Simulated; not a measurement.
Reaction (cleavage of the B–B bond): `OBB[SiH3]` + `C=N` → `C=NB[SiH3]` + `BO`

Program: an electronic-structure code. Geometries: PBE0-D4/def2-TZVP. ΔE: electronic, gas phase. CBS: MP2 limit from def2 TZ/QZ plus the TZ coupled-cluster correction, frozen cores. This one scheme is used for every species. DFT in def2-TZVPP. HSE06 is defined as in plane-wave codes. One conformer a species, not always the lowest.

`OBB[SiH3]`:

Z-matrix (Å, degrees):
```
Si
B 1 2.012
H 1 1.490 2 112.9
H 1 1.489 2 114.8 3 124.5
H 1 1.495 2 105.2 3 -117.3
B 2 1.661 1 123.2 3 -135.9
H 2 1.200 1 115.6 3 40.7
O 6 1.357 2 124.6 1 -88.2
H 6 1.215 2 116.4 1 90.0
H 8 0.960 6 113.4 2 178.6
```

`C=N`:

```xyz
5

C     0.240    0.169   -0.257
N    -0.875   -0.305    0.091
H     1.130    0.210    0.381
H     0.348    0.575   -1.265
H    -0.842   -0.649    1.051
```

`C=NB[SiH3]`:

Cartesian coordinates in Å:
```
C -0.592 1.695 1.296
N 0.064 1.031 0.474
B 0.747 0.284 -0.411
Si 0.081 -1.568 -0.852
H -0.374 1.647 2.365
H -1.405 2.349 0.975
H 1.734 0.747 -0.909
H 1.117 -2.588 -0.526
H -0.211 -1.684 -2.310
H -1.160 -1.912 -0.103
```

`BO`:

Cartesian coordinates in Å:
```
B -0.362 0.018 0.213
O 0.692 -0.577 -0.378
H -1.168 -0.700 0.728
H -0.470 1.215 0.213
H 1.309 0.043 -0.776
```

```json
{"level": "r2SCAN-D4", "ΔE (kJ/mol)": "-157.2", "difference from CCSD(T)/CBS": "-13.2"}
{"level": "r2SCAN0-D4", "ΔE (kJ/mol)": "-151.8", "difference from CCSD(T)/CBS": "-7.8"}
{"level": "HSE06-D4", "ΔE (kJ/mol)": "-150.8", "difference from CCSD(T)/CBS": "-6.8"}
{"level": "PBE-QIDH", "ΔE (kJ/mol)": "-147.5", "difference from CCSD(T)/CBS": "-3.5"}
{"level": "revPBE", "ΔE (kJ/mol)": "-151.4", "difference from CCSD(T)/CBS": "-7.4"}
{"level": "r2SCANh", "ΔE (kJ/mol)": "-154.7", "difference from CCSD(T)/CBS": "-10.7"}
{"level": "HSE06", "ΔE (kJ/mol)": "-150.3", "difference from CCSD(T)/CBS": "-6.3"}
{"level": "CAM-B3LYP", "ΔE (kJ/mol)": "-154.0", "difference from CCSD(T)/CBS": "-10.0"}
{"level": "HF/def2-SVP", "ΔE (kJ/mol)": "-139.8", "difference from CCSD(T)/CBS": "4.2"}
{"level": "CCSD(T)/def2-SVP", "ΔE (kJ/mol)": "-160.3", "difference from CCSD(T)/CBS": "-16.3"}
{"level": "HF/def2-TZVPP", "ΔE (kJ/mol)": "-128.6", "difference from CCSD(T)/CBS": "15.4"}
{"level": "MP2/def2-TZVPP", "ΔE (kJ/mol)": "-153.0", "difference from CCSD(T)/CBS": "-9.0"}
{"level": "CCSD/def2-TZVPP", "ΔE (kJ/mol)": "-139.1", "difference from CCSD(T)/CBS": "4.9"}
{"level": "CCSD(T)/def2-TZVPP", "ΔE (kJ/mol)": "-143.9", "difference from CCSD(T)/CBS": "0.1"}
{"level": "MP2/def2-QZVPP", "ΔE (kJ/mol)": "-153.1", "difference from CCSD(T)/CBS": "-9.1"}
{"level": "HF/CBS(def2)", "ΔE (kJ/mol)": "-129.0", "difference from CCSD(T)/CBS": "15.0"}
{"level": "CCSD(T)/CBS", "ΔE (kJ/mol)": "-144.0", "difference from CCSD(T)/CBS": "0"}
```

Largest T1 diagnostic among the species: 0.017.

From r2SCAN to r2SCAN0 (25 % exact exchange), in def2-TZVPP and without D4, ΔE moves by +5.4 kJ/mol. In def2-TZVPP, CCSD(T) changes the Hartree–Fock value by −15.3 kJ/mol (the triples alone add −4.8 kJ/mol) and MP2 changes it by −24.4 kJ/mol.

CCSD(T)/CBS has its own doubt, a few kJ/mol and more with outer-core shells, so smaller differences from it don't rank the levels.

Wall-clock times of runs on species here (5 to 10 atoms): HSE06-D4/def2-TZVPP single point, 0.86 s; CCSD(T)/def2-SVP single point (4 runs), 0.3 to 6 s each; r2SCAN-D4/def2-TZVPP single point (4 runs), 1.5 to 7.5 s each; MP2/def2-QZVPP single point (2 runs), 24 to 29 s each; CCSD(T)/def2-TZVPP single point (4 runs), 2.5 to 91 s each; PBE0-D4/def2-TZVP vibrational analysis (4 runs), 11 s to 3.7 min each. They ran on 2 threads of Arm Neoverse V1 or Intel Xeon Platinum 8259CL (where recorded). Some hosts were shared, and the program was a development build.
